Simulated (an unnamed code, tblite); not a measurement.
Cost and result up the ladder for cis-HfBr2(OAc)2 (C₄H₆Br₂HfO₄) (17 atoms). Total charge 0; singlet. Geometry: PBE-D4/def2-SVP.

| atom | x (Å) | y (Å) | z (Å) |
| --- | --- | --- | --- |
| Hf1 | 0.512 | -1.353 | 0.693 |
| Br2 | 2.330 | -2.919 | -0.069 |
| Br3 | -0.345 | -2.381 | 2.826 |
| O4 | 0.338 | -0.401 | -1.360 |
| C5 | -0.771 | -1.006 | -1.524 |
| C6 | -1.600 | -0.855 | -2.757 |
| O7 | -1.180 | -1.770 | -0.555 |
| H8 | -1.053 | -0.292 | -3.533 |
| H9 | -2.534 | -0.317 | -2.491 |
| H10 | -1.899 | -1.855 | -3.128 |
| O11 | 1.738 | 0.291 | 1.313 |
| C12 | 0.738 | 1.112 | 1.440 |
| C13 | 0.976 | 2.515 | 1.899 |
| O14 | -0.422 | 0.663 | 1.172 |
| H15 | 1.762 | 2.980 | 1.272 |
| H16 | 1.367 | 2.486 | 2.938 |
| H17 | 0.043 | 3.103 | 1.864 |

The unnamed code on 2 threads of AMD EPYC 7R13 on a shared host and a share (18 GiB) of an NVIDIA H100 80GB HBM3; xTB runs through tblite. Times are rough, summed over both states, and most runs start from the orbitals of an earlier one. PBE0-D4/def2-TZVP serves as the yardstick here, not as an exact answer. The other state is a triplet.

In the def2 sets Hf takes a core potential; there is no spin–orbit coupling. The xTB rows come from tblite. Single mean-field runs in def2-TZVP are fitted with def2-universal-jkfit.

xTB has no spin-polarisation term.

| level | functions | wall time | vertical triplet (eV) | difference from PBE0-D4/def2-TZVP (eV) |
| --- | --- | --- | --- | --- |
| GFN1-xTB | 71 | – | 3.41 | -1.51 |
| GFN2-xTB | 65 | – | 3.71 | -1.21 |
| PBE-D4/def2-TZVP (with forces) | 420 | 12 s | 4.42 | -0.51 |
| r2SCAN-D4/def2-TZVP | 420 | 13 s | 4.74 | -0.18 |
| PBE0-D4/def2-TZVP | 420 | 18 s | 4.92 | 0.00 |
